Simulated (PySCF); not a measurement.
**Telling isomers of C$_{7}$H$_{8}$ClN apart by NMR**

- shielding tensors at PBE0/pcSseg-1 (GIAO)
- structure optimised with GFN2-xTB
- program: PySCF 2.14
- one conformer, one averaged value for each set of equivalent atoms, no solvent model, no relativistic terms

Referencing at the same level of theory: 1H, 13C vs TMS. Where no couplings were computed, multiplicities follow the n + 1 count of equivalent neighbours, and m marks all less simple cases (inequivalent or close neighbours, rings, F or P nearby). Shifts are as computed. Against solution values, carbons near 30 ppm lie about +3 ppm off and those near 130 ppm about +5 ppm; carbons on Cl a further +6 ppm (rms about the fit 2.1 ppm; single classes can miss by 10 ppm). Of 1328 compounds with measured shifts, 309 miss one by over three times the rms of a fit or turn the order of signals round; such compounds aren't used in these exercises. Signals without a measured value on file couldn't be tested in this way; 1H shifts scatter by 0.2 ppm about their fit, and single ones miss by 0.5 ppm. Carbons bonded to Cl come out too deshielded. OH and NH positions are gas-phase values without hydrogen bonding to other molecules.

(1) Tabulate the signals of `Cc1cc(N)ccc1Cl`, `CC/C=C\C(Cl)=C\C#N`, `NCc1cccc(Cl)c1` and their relative energies.

(2) What is the quickest way to tell CC/C=C\C(Cl)=C\C#N from NCc1cccc(Cl)c1?

(3) What is the quickest way to tell Cc1cc(N)ccc1Cl from CC/C=C\C(Cl)=C\C#N?

(4) What is the quickest way to tell Cc1cc(N)ccc1Cl from NCc1cccc(Cl)c1?

## Answers

(1) 
```json
{"SMILES": "Cc1cc(N)ccc1Cl", "carbon types": "3×C 3×CH 1×CH3", "δC": "150.8, 143.2, 136.0, 131.9, 118.3, 115.1, 24.0", "δH": "7.35 (d, 1H), 6.60 (s, 1H), 6.52 (d, 1H), 3.33 (br s, 2H), 2.35 (s, 3H)", "E rel. (kcal/mol)": "0.0"}
{"SMILES": "CC/C=C\\C(Cl)=C\\C#N", "carbon types": "2×C 3×CH 1×CH2 1×CH3", "δC": "164.0, 153.0, 134.0, 120.0, 105.1, 28.1, 16.6", "δH": "6.21 (m, 1H), 6.19 (m, 1H), 5.21 (s, 1H), 2.32 (m, 2H), 1.19 (t, 3H)", "E rel. (kcal/mol)": "45.3"}
{"SMILES": "NCc1cccc(Cl)c1", "carbon types": "2×C 4×CH 1×CH2", "δC": "155.3, 146.8, 136.2, 133.4, 132.6, 130.1, 54.1", "δH": "7.58 (m, 1H), 7.47 (m, 1H), 7.43 (s, 1H), 7.27 (d, 1H), 3.80 (s, 2H), 0.71 (br s, 2H)", "E rel. (kcal/mol)": "8.9"}
```

Energies are electronic energies at PBE0/pcSseg-1 on these geometries, without zero-point or thermal terms, each for the one conformer computed, which needn't be the lowest.

(2) Both give the same number of carbon signals, but DEPT or the intensities differ. The first has a methyl carbon (CH3) at 16.6 ppm, the second an sp3 CH2 bonded to N, on an aromatic ring at 54.1 ppm. Their most deshielded carbons lie at 164.0 and 155.3 ppm. In the proton spectra the most deshielded non-exchanging signals are 6.21 (m, 1H) and 7.58 (m, 1H).

(3) Both give the same number of carbon signals, but DEPT or the intensities differ. The first has a substituted aromatic carbon (C) at 143.2 ppm, the second an allylic sp3 CH2 at 28.1 ppm. Their most deshielded carbons lie at 150.8 and 164.0 ppm. In the proton spectra the most deshielded non-exchanging signals are 7.35 (d, 1H) and 6.21 (m, 1H).

(4) Both give the same number of carbon signals, but DEPT or the intensities differ. The first has a methyl carbon on an aromatic ring (CH3) at 24.0 ppm, the second an sp3 CH2 bonded to N, on an aromatic ring at 54.1 ppm. Their most deshielded carbons lie at 150.8 and 155.3 ppm.

Cost: 3 timed runs behind this (PBE0/pcSseg-1 NMR shielding; inputs of 17 atoms) took 30 to 59 s of wall time each, on one thread of Arm Neoverse N1 or Arm Neoverse V2. The hosts were shared with other jobs.
